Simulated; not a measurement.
Reaction (isomerisation): `C=C=C([SiH3])BF` → `C=C1[SiH2]CB1F`

Computed with an electronic-structure code on PBE0-D4/def2-TZVP structures; ΔE is electronic, products minus reactants. CCSD(T)/CBS is the MP2 limit (def2-TZVPP, def2-QZVPP) plus CCSD(T) − MP2 in def2-TZVPP, frozen cores. Functionals use def2-TZVPP. B3LYP here is the variant with VWN-RPA as its local correlation; programs differ in this. One conformer a species, not always the lowest.

```
             level  ΔE (kcal/mol)  difference from CCSD(T)/CBS
            PBE-D4          -18.5                         -0.3
           PBE0-D4          -20.5                         -2.3
           ωB97X-V          -18.8                         -0.6
           ωB97M-V          -18.2                          0.0
            B2PLYP          -15.2                          3.0
               PBE          -18.1                          0.1
            r2SCAN          -17.4                          0.8
             B3LYP          -13.6                          4.6
    MP2/def2-TZVPP          -18.6                         -0.4
SCS-MP2/def2-TZVPP          -16.6                          1.6
   CCSD/def2-TZVPP          -17.4                          0.8
CCSD(T)/def2-TZVPP          -17.5                          0.7
     HF/def2-QZVPP          -11.7                          6.5
    MP2/def2-QZVPP          -18.9                         -0.7
      HF/CBS(def2)          -11.7                          6.5
    CCSD/CBS(def2)          -18.0                          0.2
       CCSD(T)/CBS          -18.2                            0
```

Largest T1 diagnostic among the species: 0.014.

In def2-TZVPP, CCSD(T) changes the Hartree–Fock value by −5.8 kcal/mol (the triples alone add −0.1 kcal/mol) and MP2 changes it by −6.8 kcal/mol. From PBE to PBE0 (25 % exact exchange), in def2-TZVPP and without D4, ΔE moves by −2.1 kcal/mol.

CCSD(T)/CBS has its own doubt, a few kJ/mol and more with outer-core shells, so smaller differences from it don't rank the levels.

Wall-clock times of runs on species here (12 atoms): PBE-D4/def2-TZVPP single point (2 runs), 3.2 s each; PBE0-D4/def2-TZVPP single point (2 runs), 3.7 to 3.8 s each; wB97X-V/def2-TZVPP single point (2 runs), 9.5 to 10 s each; MP2/def2-QZVPP single point (2 runs), 31 to 38 s each; PBE0-D4/def2-TZVP relaxation (2 runs), 72 to 96 s each; CCSD(T)/def2-TZVPP single point (2 runs), 4.5 to 4.8 min each. They ran on 4 threads of Arm Neoverse V1 or Arm Neoverse V2. The hosts were shared, and the program was a development build.
